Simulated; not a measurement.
`[SiH3]CBS` + H₂O → `OBC[SiH3]` + H₂S  (formal hydrolysis of a B–S bond)

Program: an electronic-structure code. Geometries: PBE0-D4/def2-TZVP. ΔE: electronic, gas phase. CCSD(T)/CBS adds triple-zeta CCSD(T) − MP2 to the extrapolated MP2 energy (def2 sets, frozen cores). This one scheme is used for every species. Functionals use def2-TZVPP. Each species was taken in one conformer, which may not be the lowest.

| level | ΔE (kJ/mol) | difference from CCSD(T)/CBS |
| --- | --- | --- |
| PBE-D4 | -40.1 | 3.4 |
| revPBE-D4 | -36.6 | 6.9 |
| BLYP-D4 | -47.9 | -4.4 |
| CAM-B3LYP-D4 | -56.7 | -13.2 |
| ωB97X-V | -50.9 | -7.4 |
| ωB97M-V | -51.3 | -7.8 |
| PBE-QIDH | -44.7 | -1.2 |
| revPBE | -44.1 | -0.6 |
| PBE0 | -45.5 | -2.0 |
| r2SCANh | -47.1 | -3.6 |
| r2SCAN0 | -47.5 | -4.0 |
| LC-ωPBE | -51.6 | -8.1 |
| RPA@PBE/def2-TZVPP | -50.2 | -6.7 |
| CCSD/def2-SVP | -68.0 | -24.5 |
| SCS-MP2/def2-TZVPP | -49.1 | -5.6 |
| MP2/def2-QZVPP | -40.8 | 2.7 |
| CCSD(T)/CBS | -43.5 | 0 |

Largest T1 diagnostic among the species: 0.013.

From BLYP to BHLYP (50 % exact exchange), in def2-TZVPP and without D4, ΔE moves by −3.1 kJ/mol. At CCSD(T), def2-SVP lies −22.5 kJ/mol from the extrapolated value and def2-TZVPP −4.4 kJ/mol. The D4 term adds +6.7 kJ/mol with B3LYP and +3.7 kJ/mol with PBE0; it sums over pairs of atoms, weighted by their polarisabilities, and B3LYP, whose exchange is more repulsive, gets the larger term.

B3LYP here is the variant with VWN-RPA as its local correlation; programs differ in this.

CCSD(T)/CBS has its own doubt, a few kJ/mol and more with outer-core shells, so smaller differences from it don't rank the levels.

Wall times of runs on species here (3 to 11 atoms): BLYP-D4/def2-TZVPP single point (4 runs), 0.2 to 3.4 s each; CAM-B3LYP-D4/def2-TZVPP single point (4 runs), 0.25 to 6 s each; wB97X-V/def2-TZVPP single point (4 runs), 0.45 to 13 s each; CCSD(T)/def2-TZVPP single point (4 runs), 0.3 s to 7.6 min each. They ran on 2 threads of Arm Neoverse V1 or Intel Xeon Platinum 8259CL (where recorded). Some hosts were shared, so the times are rough. The program was a development build.
